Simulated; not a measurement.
Two structures, one formula

Two relaxed structures of C2H6BN, closed shell (PBE0-D4/def2-TZVP; forces vanish, vibrations not checked).

A:

B1  (-0.857, 1.027, -0.528)
C2  (0.238, -0.015, -0.182)
C3  (0.299, -0.828, 1.065)
N4  (1.029, -0.292, -1.152)
H5  (-0.540, 2.107, -0.930)
H6  (-2.011, 0.708, -0.513)
H7  (-0.663, -1.314, 1.250)
H8  (1.085, -1.581, 0.991)
H9  (0.497, -0.184, 1.927)
H10  (0.923, 0.372, -1.927)
(Å)

B:

B1  (-0.960, 0.973, -0.421)
C2  (0.143, -0.081, -0.214)
C3  (-0.030, -0.969, 0.790)
N4  (1.248, -0.085, -1.046)
H5  (-0.943, 1.702, -1.373)
H6  (-1.854, 1.045, 0.367)
H7  (-0.881, -0.871, 1.449)
H8  (0.657, -1.790, 0.978)
H9  (1.807, -0.922, -1.079)
H10  (1.135, 0.365, -1.937)
(Å)

Computed with an electronic-structure code (basis: def2-TZVPP); correlated methods freeze the cores. B3LYP uses VWN-RPA correlation.

(1) Which structure is lower at CCSD(T), and by how much? (To be estimated.)

The T1 diagnostic stays at or below 0.015. The restricted Hartree–Fock reference is unstable towards an unrestricted one at one or more of these structures.

Answers

(1) Computed: B, by 0.145 eV (electronic energy, against the other). By their contacts, A is C₂H₆BN ([BH2][C]([CH3])[NH]) and B is C₂H₆BN ([BH2][C]([CH2])[NH2]).

All methods give the same order:

```tsv
method	E(B) − E(A) (eV)
PBE-D4	-0.194
r2SCAN-D4	-0.203
PBE0-D4	-0.225
B3LYP-D4	-0.216
wB97M-V	-0.196
HF	-0.159
MP2	-0.185
CCSD	-0.142
CCSD(T)	-0.145
```

Labels in which every atom is bracketed show which atoms are joined, not bond orders.

For scale, one of the runs: CCSD(T)/def2-TZVPP, 208 basis functions, launched by `dft run in.yaml --threads 2 --pin off --events-out ev --progress --plain --max-ram 4352MiB`. Time: 74 s of wall clock on 2 CPU threads of an Arm Neoverse V2; the host was shared. Peak host memory: 2.9 GiB.
